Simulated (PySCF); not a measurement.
**Finite-field polarisability of Ti²⁺ (titanium, charge +2)**

[Ar] 3d2, high-spin 3F determinant. Calculation: PySCF 2.14, in ANO-RCC-VTZP (6s5p3d2f1g, 59 functions); scalar relativity by spin-free X2C-1e. Frozen: [Ar]. Energy changes in a uniform field (μhartree):

```json
{"axis": "x", "F (au)": "0.007", "HF": "-101.296", "MP2": "-102.521", "CCSD": "-103.370", "CCSD(T)": "-103.370"}
{"axis": "x", "F (au)": "0.014", "HF": "-405.626", "MP2": "-410.564", "CCSD": "-414.011", "CCSD(T)": "-414.011"}
{"axis": "y", "F (au)": "0.007", "HF": "-101.296", "MP2": "-102.521", "CCSD": "-103.370", "CCSD(T)": "-103.370"}
{"axis": "y", "F (au)": "0.014", "HF": "-405.626", "MP2": "-410.564", "CCSD": "-414.011", "CCSD(T)": "-414.011"}
{"axis": "z", "F (au)": "0.007", "HF": "-101.341", "MP2": "-102.568", "CCSD": "-103.416", "CCSD(T)": "-103.416"}
{"axis": "z", "F (au)": "0.014", "HF": "-406.349", "MP2": "-411.319", "CCSD": "-414.765", "CCSD(T)": "-414.765"}
```

**Question.** Derive α along x at CCSD(T) from the two fields.

**Answer.** With ΔE = −αF²/2 − γF⁴/24, α = −(16 ΔE(F) − ΔE(2F))/(6F²) = 4.217 bohr³.

**Question.** And the mean polarisability at each level?

**Answer.** HF 4.133, MP2 4.183, CCSD 4.217, CCSD(T) 4.217 bohr³.

The basis has no added diffuse functions, which lowers α.
